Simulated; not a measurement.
Values are calculated unless marked as measured or tabulated.
Removal energies from the meitnerium ion Mt12+, [Hg] 5f14 6p3, by Delta-SCF beside the eigenvalue of the level emptied. Level of theory: scalar-relativistic Kohn-Sham, BLYP, spin-polarised, spherical densities, finite nucleus; Fermi nuclear charge, rms radius of each element as measured or else 0.836 A^(1/3) + 0.57 fm (a radial shooting solver on a logarithmic mesh with Libxc functionals). Open shells are filled with parallel spins first.

[
 {"removed from": "6p", "final configuration": "[Hg] 5f14 6p2", "Delta-SCF (eV)": "237.83", "-eigenvalue (eV)": "228.46"},
 {"removed from": "5f", "final configuration": "[Hg] 5f13 6p3", "Delta-SCF (eV)": "250.32", "-eigenvalue (eV)": "237.10"},
 {"removed from": "6s", "final configuration": "[Xe] 4f14 5d10 5f14 6s1 6p3", "Delta-SCF (eV)": "304.97", "-eigenvalue (eV)": "294.30"},
 {"removed from": "5d", "final configuration": "[Xe] 4f14 5d9 5f14 6s2 6p3", "Delta-SCF (eV)": "435.13", "-eigenvalue (eV)": "420.89"}
]

Cost: 5 timed runs behind this needed 0.66 to 0.7 s of wall time each (median 0.69 s), on one thread (processor not recorded).
